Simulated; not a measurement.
The numbers below are computed, except where a source is named.
Correlation energies from several functionals, in hartree. Species: No [Rn] 5f14 7s2; Xe3+ [Kr] 4d10 5s2 5p3; F6+ [He] 2s1; Mg [Ne] 3s2. Code: a radial shooting solver on a logarithmic mesh with Libxc functionals. Model: non-relativistic Kohn-Sham, PBE, spin-polarised, spherical densities, point nucleus. Every spin shell is full or empty, so the densities are truly spherical. Functionals are evaluated on that one density, not self-consistently.

\begin{tabular}{lrrrr}
functional & No & Xe3+ & F6+ & Mg \\ \hline
PW92 & -10.973 & -5.0070 & -0.23345 & -0.88764 \\
VWN5 & -11.016 & -5.0292 & -0.23452 & -0.89176 \\
PZ & -10.987 & -5.0038 & -0.23272 & -0.88505 \\
Wigner & -5.5276 & -2.6783 & -0.11537 & -0.60477 \\
LYP & -5.6506 & -2.6258 & -0.079163 & -0.46060 \\
P86 & -7.4052 & -3.1622 & -0.076213 & -0.46327 \\
PW91 & -7.0723 & -3.0163 & -0.072586 & -0.44865 \\
AM05 & -10.394 & -4.6734 & -0.20440 & -0.79815 \\
TPSS & -6.6121 & -2.7874 & -0.055968 & -0.41362 \\
revTPSS & -6.6612 & -2.8184 & -0.058344 & -0.42696 \\
B95 & -8.2706 & -3.4290 & -0.083951 & -0.46904 \\
Tao-Mo & -6.4960 & -2.6954 & -0.040473 & -0.36884 \\
\end{tabular}

Timing: 4 timed runs behind this took 0.13 to 0.51 s of wall time each, on one thread (processor not recorded).
